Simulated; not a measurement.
Values are calculated unless marked as measured or tabulated.
Species: Tm4+. Configuration: [Kr] 4d10 4f12 5s2 5p5 (not the ground configuration).

Level of theory: scalar-relativistic Kohn-Sham, PBE, spin-polarised, spherical densities, finite nucleus; open shells are filled with parallel spins first (spin-orbit coupling, left out, can overturn this in heavy ions); Fermi nuclear charge, rms radius 5.2256 fm (a radial shooting solver on a logarithmic mesh with Libxc functionals).

Energy parts (eV):
part                      energy
total                 -369042.70
kinetic                401047.31
electron-nucleus      -903797.27
Hartree                141423.43
exchange-correlation    -7716.18

Orbitals (lengths in bohr, moments of r in powers of bohr; <r^-3> diverges for s and p1/2; r(max) is where P^2 peaks):
| orbital | occ. | eigenvalue (eV) | r(max) | <r^-3> | <1/r> | <r^4> |
|---|---|---|---|---|---|---|
| 1s up | 1 | -59325.47 | 0.01261 | - | 79.07 | 8.080e-07 |
| 1s down | 1 | -59325.39 | 0.01261 | - | 79.07 | 8.080e-07 |
| 2s up | 1 | -10051.21 | 0.07189 | - | 18.42 | 0.0001249 |
| 2s down | 1 | -10051.14 | 0.07189 | - | 18.42 | 0.0001249 |
| 2p up | 3 | -8881.630 | 0.05854 | 15130 | 16.97 | 0.00009541 |
| 2p down | 3 | -8881.544 | 0.05854 | 15130 | 16.97 | 0.00009540 |
| 3s up | 1 | -2298.391 | 0.2033 | - | 6.800 | 0.004695 |
| 3s down | 1 | -2297.428 | 0.2032 | - | 6.802 | 0.004690 |
| 3p up | 3 | -1944.106 | 0.2002 | 3279 | 6.341 | 0.004972 |
| 3p down | 3 | -1943.134 | 0.2001 | 3281 | 6.343 | 0.004966 |
| 3d up | 5 | -1506.283 | 0.1633 | 433.1 | 6.008 | 0.003890 |
| 3d down | 5 | -1505.528 | 0.1633 | 433.4 | 6.010 | 0.003883 |
| 4s up | 1 | -493.7770 | 0.4643 | - | 2.874 | 0.1136 |
| 4s down | 1 | -491.7919 | 0.4643 | - | 2.873 | 0.1137 |
| 4p up | 3 | -377.2511 | 0.4855 | 743.3 | 2.627 | 0.1505 |
| 4p down | 3 | -375.2948 | 0.4855 | 742.7 | 2.626 | 0.1505 |
| 4d up | 5 | -222.3933 | 0.5008 | 82.71 | 2.323 | 0.2321 |
| 4d down | 5 | -220.4378 | 0.5009 | 82.63 | 2.323 | 0.2321 |
| 4f up | 7 | -52.7570 | 0.4926 | 12.28 | 1.766 | 1.201 |
| 4f down | 5 | -50.7732 | 0.4930 | 12.24 | 1.762 | 1.250 |
| 5s up | 1 | -100.2475 | 1.077 | - | 1.113 | 3.696 |
| 5s down | 1 | -98.4208 | 1.078 | - | 1.110 | 3.758 |
| 5p up | 3 | -71.8368 | 1.218 | 105.4 | 0.9487 | 6.766 |
| 5p down | 2 | -70.2005 | 1.221 | 103.8 | 0.9426 | 6.978 |

The highest occupied level is 4f down at -50.773 eV. Spin moment in Bohr magnetons: 3. The electron density at the nucleus is 1.002e+06 e/bohr^3 (large components only). The density falls to 0.001 e/bohr^3 at r = 2.97 bohr. Summed over all electrons, <r^2> = 29.44 bohr^2, which gives a Langevin (diamagnetic) susceptibility term of -23.3 x 10^-6 cm^3/mol. The spin density at the nucleus is -2.267 e/bohr^3 (1s -0.792, 2s -0.293, 3s -6.878, 4s 2.341, 5s 3.355).

Run time: the calculation behind this took 0.27 s (wall time) on one thread (processor not recorded).
